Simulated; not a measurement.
Input (SVWN5/def2-TZVPD):

Input:
```yaml
crystal:
  periodic: [false, false, false]
  atoms:
    - {symbol: Cd, position_ang: [-0.00000000, -0.00000000, -0.56714241]}
    - {symbol: S, position_ang: [0.00000000, 0.00000000, 1.70142723]}
basis:
  gaussian:
    orbitals: def2-TZVPD
hamiltonian:
  xc: {name: SVWN5}
magnetization: {spin_polarized: true, initial_magnetization: 2}
```

End of the output:

```
WARN dft: RAYON_NUM_THREADS=1 ignored (pool sized by the plan → 1); use --threads N
Functional definition: SVWN5
integrals: 0.02 GiB planned
662 factors; their error is unknown
mean field: 0.23 GiB planned
mean field evaluation 1: about -15352.0282 eV, gradient 2.4e1 eV
mean field evaluation 2: about -15334.5623 eV, gradient 5.9e1 eV
mean field evaluation 4: about -15354.2317 eV, gradient 6.3e0 eV
mean field evaluation 8: about -15354.4414 eV, gradient 2.7e0 eV
mean field evaluation 16: about -15354.4831 eV, gradient 1.9e-4 eV
mean field evaluation 32: about -15351.9693 eV, gradient 1.5e-1 eV
mean field evaluation 64: about -15351.9188 eV, gradient 1.7e0 eV
mean field -15354.48311026 eV, -564.2668466596 hartree, gradient 1.8e-5 eV, S^2 2.002915; 8 other end points of the search recorded, 0 dependent functions left out
reference -15354.48314833 eV, -564.2668480585 hartree; 19, 17 occupied and 67, 69 virtual orbitals, 662 factors
Total energy: -15354.48314833 eV, -564.2668480585 hartree
```
